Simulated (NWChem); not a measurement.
# AlH₃O₂F₂; SMILES of its parts O.[Al]([F])([OH])[F]

```xyz
8

Al    -0.0107    -0.2178     0.1601
F      1.4603     0.2877     0.7895
F     -1.3795     0.4472     0.8595
O     -0.1643    -1.7625    -0.5204
H      0.5489    -2.3913    -0.6246
O      0.0166     1.1604    -1.2473
H     -0.7569     1.7216    -1.0809
H      0.8008     1.7044    -1.0762
```
Atoms are numbered in this order, from 1.

Results from NWChem. Coordinates come from a PBE0/def2-SVP optimisation. Total energies compare along this basis series because the functional is fixed.

| level | basis functions | energy (Ha) | highest occupied level (eV) | orbital gap (eV) | dipole (D) | relative time |
|---|---|---|---|---|---|---|
| PBE/pcseg-1 | 89 | -594.0431 | -7.10 | 5.70 | 3.97 | 3 |
| PBE/aug-pcseg-1 | 146 | -594.0777 | -7.33 | 5.41 | 3.85 | 10 |
| PBE/pcseg-2 | 196 | -594.3108 | -7.21 | 5.52 | 3.94 | 20 |
| PBE/STO-3G | 32 | -586.0101 | -0.30 | 5.46 | 3.77 | 1 |
| PBE/def2-SVP | 89 | -593.7625 | -6.68 | 5.64 | 3.95 | 2 |

The last column is a rough cost ratio, cheapest run = 1.
